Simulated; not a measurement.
Results of a calculation; reference values are marked as such.
Species: At2+. Configuration: [Hg] 6p3.

Level of theory: scalar-relativistic Kohn-Sham, LDA (Slater exchange, Perdew-Wang correlation), spin-polarised, spherical densities, finite nucleus; open shells are filled with parallel spins first (spin-orbit coupling, left out, can overturn this in heavy ions); Fermi nuclear charge, rms radius 5.5391 fm (a radial shooting solver on a logarithmic mesh with Libxc functionals).

Energy parts (eV):
total: -621697.55
kinetic: 709541.96
electron-nucleus: -1556003.94
Hartree: 235610.87
exchange-correlation: -10846.43

Orbitals (lengths in bohr, moments of r in powers of bohr; <r^-3> diverges for s and p1/2; r(max) is where P^2 peaks):
| orbital | occ. | eigenvalue (eV) | <r^2> | r(max) | <1/r> | <r^-3> |
|---|---|---|---|---|---|---|
| 1s up | 1 | -95802.91 | 0.0003257 | 0.009311 | 107.1 | - |
| 1s down | 1 | -95802.83 | 0.0003257 | 0.009311 | 107.1 | - |
| 2s up | 1 | -17387.12 | 0.004916 | 0.05437 | 25.19 | - |
| 2s down | 1 | -17387.09 | 0.004916 | 0.05437 | 25.19 | - |
| 2p up | 3 | -14803.66 | 0.004238 | 0.04556 | 21.85 | 34150 |
| 2p down | 3 | -14803.61 | 0.004238 | 0.04556 | 21.85 | 34150 |
| 3s up | 1 | -4256.599 | 0.03156 | 0.1534 | 9.329 | - |
| 3s down | 1 | -4256.554 | 0.03156 | 0.1534 | 9.329 | - |
| 3p up | 3 | -3523.301 | 0.03297 | 0.1542 | 8.369 | 8029 |
| 3p down | 3 | -3523.252 | 0.03297 | 0.1542 | 8.369 | 8029 |
| 3d up | 5 | -2806.493 | 0.02733 | 0.1257 | 7.832 | 952.2 |
| 3d down | 5 | -2806.448 | 0.02733 | 0.1257 | 7.832 | 952.2 |
| 4s up | 1 | -1016.337 | 0.1491 | 0.3436 | 4.039 | - |
| 4s down | 1 | -1016.266 | 0.1491 | 0.3436 | 4.039 | - |
| 4p up | 3 | -776.0027 | 0.1716 | 0.3637 | 3.611 | 2019 |
| 4p down | 3 | -775.9263 | 0.1716 | 0.3637 | 3.611 | 2019 |
| 4d up | 5 | -507.7628 | 0.1906 | 0.3685 | 3.255 | 213.8 |
| 4d down | 5 | -507.6789 | 0.1906 | 0.3685 | 3.255 | 213.8 |
| 4f up | 7 | -214.0858 | 0.2072 | 0.3270 | 2.883 | 45.02 |
| 4f down | 7 | -213.9949 | 0.2071 | 0.3270 | 2.883 | 45.03 |
| 5s up | 1 | -205.7401 | 0.6951 | 0.7354 | 1.746 | - |
| 5s down | 1 | -205.5481 | 0.6948 | 0.7354 | 1.746 | - |
| 5p up | 3 | -136.1010 | 0.9009 | 0.8188 | 1.502 | 412.9 |
| 5p down | 3 | -135.8789 | 0.8986 | 0.8189 | 1.503 | 413.4 |
| 5d up | 5 | -58.9226 | 1.444 | 0.9653 | 1.171 | 31.10 |
| 5d down | 5 | -58.4532 | 1.422 | 0.9641 | 1.178 | 31.47 |
| 6s up | 1 | -38.2537 | 3.982 | 1.695 | 0.6830 | - |
| 6s down | 1 | -36.5076 | 3.931 | 1.679 | 0.6909 | - |
| 6p up | 3 | -24.1221 | 6.143 | 2.070 | 0.5412 | 52.28 |
| 6p down | 0 | -22.1606 | 6.266 | 2.058 | 0.5398 | 52.47 |

The highest occupied level is 6p up at -24.122 eV. The spin density at the nucleus is -19.09 e/bohr^3 (1s -1.40, 2s 0.39, 3s 0.30, 4s -0.08, 5s -0.26, 6s -18.04). The electron density at the nucleus is 3.79e+06 e/bohr^3 (large components only). Summed over all electrons, <r^2> = 54.17 bohr^2, which gives a Langevin (diamagnetic) susceptibility term of -42.9 x 10^-6 cm^3/mol. Spin moment in Bohr magnetons: 3. For comparison, the ionisation energy in NIST's Atomic Spectra Database is 26.58 eV (semi-empirical). In exact Kohn-Sham theory the highest level is minus the ionisation energy, but local and semilocal functionals leave it too shallow, through self-interaction and a potential that decays too fast; potentials with the right tail come closer.

Run time: the run behind this took 0.38 s (wall time) on one thread (processor not recorded).
